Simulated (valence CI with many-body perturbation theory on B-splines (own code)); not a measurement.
Results of a calculation; reference values are marked as such.
A CI+MBPT run for Fr54+

The program does CI of the valence electrons with many-body perturbation theory for a frozen closed Dirac-Fock core.

Command, and the settings that its task file holds:

```sh
python run_cv.py task.json out
```

```
atom Fr  Z=87  mass_number=223  rms_radius_fm=5.6951
core [Ar] 3d10
valence 4s2 5p3
avg = 1
basis = S
breit = 1
cap = 10000
capref = 1200
cscale = 1
de = 0.0
dress = 0
eps = 2e-08
extrap = 1
h = 0.27
hh = 1
l2 = 3
lcore = 6
maxit = 60
n2 = 5
natural = 1
nlev = 21
nno = [3, 3, 3, 2, 1]
nroot = 26
nsp = [3, 3, 2, 1, 0]
pt2 = 1
qed = 1
rpa = 1
s1 = 1
s2 = 1
s3 = 1
screen = 1
tol = 2e-05
whole = 1
```

Problem. What became of the run, and why?

Solution. It gave no result: the start configuration must fill the lowest shells above the core. The program said: "5p is not the lowest shell of its kind above the core".

Run time: the calculation behind this lasted 0.3 s of wall time on one thread of Arm Neoverse V2. The host was shared with other jobs.
